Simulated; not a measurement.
Start from `C#CCCC` and change one atom or group to get `C#CC[CH2][GeH3]`.

PBE0-D4/def2-TZVP geometries, multiplicity 1. Each molecule was computed in one conformer, which needn't be the lowest.

Scalar relativity is left out up to krypton.

```tsv
property	`C#CCCC`
HOMO energy (B3LYP/def2-TZVPP) / eV	-7.41
size of the dipole moment (ωB97M-V/def2-TZVPP) / D	0.86
HOMO–LUMO gap (ωB97M-V/def2-TZVPP) / eV	12.44
LUMO energy (ωB97M-V/def2-TZVPP) / eV	2.51
HOMO energy (PBE/def2-TZVPP) / eV	-6.42
LUMO energy (B3LYP/def2-TZVPP) / eV	0.68
```

Problem. What does the change do to each property? (An estimate is asked.)

Solution. Computed: 
| property | `C#CC[CH2][GeH3]` | shift |
| --- | --- | --- |
| HOMO energy (B3LYP/def2-TZVPP) / eV | -7.50 | -0.09 |
| size of the dipole moment (ωB97M-V/def2-TZVPP) / D | 0.21 | -0.65 |
| HOMO–LUMO gap (ωB97M-V/def2-TZVPP) / eV | 12.11 | -0.33 |
| LUMO energy (ωB97M-V/def2-TZVPP) / eV | 2.13 | -0.38 |
| HOMO energy (PBE/def2-TZVPP) / eV | -6.54 | -0.12 |
| LUMO energy (B3LYP/def2-TZVPP) / eV | 0.25 | -0.43 |

With PBE0 the HOMO falls by 0.08 eV and the LUMO falls by 0.47 eV, so the gap narrows by about 0.39 eV. PBE moves the HOMO by -0.12 eV and ωB97M-V by -0.05 eV. Dipoles are sizes alone; their direction can turn.

B3LYP here is the variant with VWN-RPA as its local correlation; programs differ in this.

Positive LUMOs are unbound, so they and the gaps depend on the basis.

Wall times of runs on species here (13 atoms): PBE0-D4/def2-TZVPP single point (2 runs), 1.7 to 2.7 s each on 2 to 4 threads, plus one NVIDIA H100 GPU for one of the runs; PBE0-D4/def2-TZVP vibrational analysis, 2.6 min on 4 threads. They ran on AMD EPYC 7R13 or Arm Neoverse V1. The hosts and some GPUs were shared with other jobs. The program was a development build.
